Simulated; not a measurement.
Polarisabilities and homonuclear dispersion coefficients (atomic units). Code: a radial shooting solver on a logarithmic mesh with Libxc functionals. Model: scalar-relativistic Kohn-Sham, exchange-only LDA, spin-polarised, spherical densities, finite nucleus; open shells are filled with parallel spins first (spin-orbit coupling, left out, can overturn this in heavy ions); Fermi nuclear charge, rms radius of each element as measured or else 0.836 A^(1/3) + 0.57 fm. Response by self-consistent Sternheimer equations with the Hartree and adiabatic exchange-only LDA kernel, the relativistic mass of each level held fixed and spin-orbit coupling left out. For heavy and open-shell atoms this level of theory can miss by tens of per cent. "Uncoupled" leaves out the induced potential. Quadrupole and octupole values are given only where no p, d or f shell is open.

species	configuration	alpha1 (bohr^3)	alpha1, uncoupled	alpha2 (bohr^5)	alpha3 (bohr^7)	C6	C8	recommended alpha1
B3+	[He]	0.02106	0.02201	0.003949	0.001868	0.002862	0.003003	-
F	[He] 2s2 2p5	4.563	5.337	-	-	12.48	-	3.74 +/- 0.08
Es+	[Rn] 5f11 7s1	51.20	86.21	-	-	453.1	-	-
Cl	[Ne] 3s2 3p5	17.05	25.64	-	-	110.3	-	14.6 +/- 0.1
Hg+	[Xe] 4f14 5d10 6s1	19.28	34.93	104.2	1049	146.9	3824	-
Db+	[Rn] 5f14 6d2 7s2	41.42	79.15	-	-	446.8	-	-

Recommended values: Schwerdtfeger and Nagle, table of static dipole polarisabilities (2023 update), measured or computed.

Time and hardware: 6 timed runs behind this took 0.48 to 5.2 s of wall time each (median 2.6 s), on one thread (processor not recorded).
